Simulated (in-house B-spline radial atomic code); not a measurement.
The outermost shell (largest non-relativistic mean radius) with and without relativity; Dirac values are averaged over j. Computed with an all-electron radial atomic-structure program (B-spline basis): non-relativistic Hartree-Fock and Dirac-Hartree-Fock, averages of the configuration (point nuclei without relativity, finite nuclei with it).

For ions that NIST doesn't list, the configuration is carried over from the isoelectronic series.

```json
{"ion": "Md5+", "configuration": "[Rn] 5f10", "outermost shell": "6p", "radius non-relativistic (bohr)": "1.5368", "radius Dirac (bohr)": "1.4331", "radius change (%)": "-6.7534", "level non-relativistic (eV)": "-86.231", "level Dirac (eV)": "-93.398", "spin-orbit splitting (eV)": "20.683"}
{"ion": "No5+", "configuration": "[Rn] 5f11", "outermost shell": "6p", "radius non-relativistic (bohr)": "1.5188", "radius Dirac (bohr)": "1.412", "radius change (%)": "-7.0363", "level non-relativistic (eV)": "-87.250", "level Dirac (eV)": "-94.936", "spin-orbit splitting (eV)": "21.964"}
{"ion": "Lr5+", "configuration": "[Rn] 5f12", "outermost shell": "6p", "radius non-relativistic (bohr)": "1.5016", "radius Dirac (bohr)": "1.3917", "radius change (%)": "-7.3206", "level non-relativistic (eV)": "-88.244", "level Dirac (eV)": "-96.47", "spin-orbit splitting (eV)": "23.31"}
{"ion": "Rf5+", "configuration": "[Rn] 5f13", "outermost shell": "?", "radius non-relativistic (bohr)": "?", "radius Dirac (bohr)": "?", "radius change (%)": "?", "level non-relativistic (eV)": "?", "level Dirac (eV)": "?", "spin-orbit splitting (eV)": "?"}
{"ion": "Db5+", "configuration": "[Rn] 5f14", "outermost shell": "?", "radius non-relativistic (bohr)": "?", "radius Dirac (bohr)": "?", "radius change (%)": "?", "level non-relativistic (eV)": "?", "level Dirac (eV)": "?", "spin-orbit splitting (eV)": "?"}
{"ion": "Sg5+", "configuration": "[Rn] 5f14 6d1", "outermost shell": "6d", "radius non-relativistic (bohr)": "1.7789", "radius Dirac (bohr)": "1.8187", "radius change (%)": "2.238", "level non-relativistic (eV)": "-59.908", "level Dirac (eV)": "-57.357", "spin-orbit splitting (eV)": "1.8444"}
{"ion": "Bh5+", "configuration": "[Rn] 5f14 6d2", "outermost shell": "?", "radius non-relativistic (bohr)": "?", "radius Dirac (bohr)": "?", "radius change (%)": "?", "level non-relativistic (eV)": "?", "level Dirac (eV)": "?", "spin-orbit splitting (eV)": "?"}
{"ion": "Hs5+", "configuration": "[Rn] 5f14 6d3", "outermost shell": "6d", "radius non-relativistic (bohr)": "1.6663", "radius Dirac (bohr)": "1.7004", "radius change (%)": "2.0426", "level non-relativistic (eV)": "-64.906", "level Dirac (eV)": "-62.18", "spin-orbit splitting (eV)": "2.4599"}
{"ion": "Mt5+", "configuration": "[Rn] 5f14 6d4", "outermost shell": "6d", "radius non-relativistic (bohr)": "1.6164", "radius Dirac (bohr)": "1.6479", "radius change (%)": "1.9517", "level non-relativistic (eV)": "-67.403", "level Dirac (eV)": "-64.594", "spin-orbit splitting (eV)": "2.7988"}
{"ion": "Ds5+", "configuration": "[Rn] 5f14 6d5", "outermost shell": "6d", "radius non-relativistic (bohr)": "1.57", "radius Dirac (bohr)": "1.5993", "radius change (%)": "1.8664", "level non-relativistic (eV)": "-69.902", "level Dirac (eV)": "-67.01", "spin-orbit splitting (eV)": "3.159"}
{"ion": "Rg5+", "configuration": "[Rn] 5f14 6d5 7s1", "outermost shell": "7s", "radius non-relativistic (bohr)": "2.5009", "radius Dirac (bohr)": "2.0653", "radius change (%)": "-17.416", "level non-relativistic (eV)": "-51.361", "level Dirac (eV)": "-63.477", "spin-orbit splitting (eV)": "-"}
{"ion": "Cn5+", "configuration": "[Rn] 5f14 6d5 7s2", "outermost shell": "7s", "radius non-relativistic (bohr)": "2.4167", "radius Dirac (bohr)": "1.9974", "radius change (%)": "-17.353", "level non-relativistic (eV)": "-53.482", "level Dirac (eV)": "-66.077", "spin-orbit splitting (eV)": "-"}
```

**Question.** Fill in the row of Rf5+.

**Answer.** outermost shell: 6p; radius non-relativistic (bohr): 1.485; radius Dirac (bohr): 1.372; radius change (%): -7.6067; level non-relativistic (eV): -89.216; level Dirac (eV): -98.001; spin-orbit splitting (eV): 24.725.

**Question.** Fill in the row of Db5+.

**Answer.** outermost shell: 6p; radius non-relativistic (bohr): 1.469; radius Dirac (bohr): 1.3531; radius change (%): -7.8949; level non-relativistic (eV): -90.168; level Dirac (eV): -99.534; spin-orbit splitting (eV): 26.215.

**Question.** Fill in the row of Bh5+.

**Answer.** outermost shell: 6d; radius non-relativistic (bohr): 1.7203; radius Dirac (bohr): 1.7571; radius change (%): 2.1381; level non-relativistic (eV): -62.408; level Dirac (eV): -59.768; spin-orbit splitting (eV): 2.1419.

Run times: 24 timed runs behind this took 0.09 to 3.1 s of wall time each (median 0.82 s), on one thread (processor not recorded).
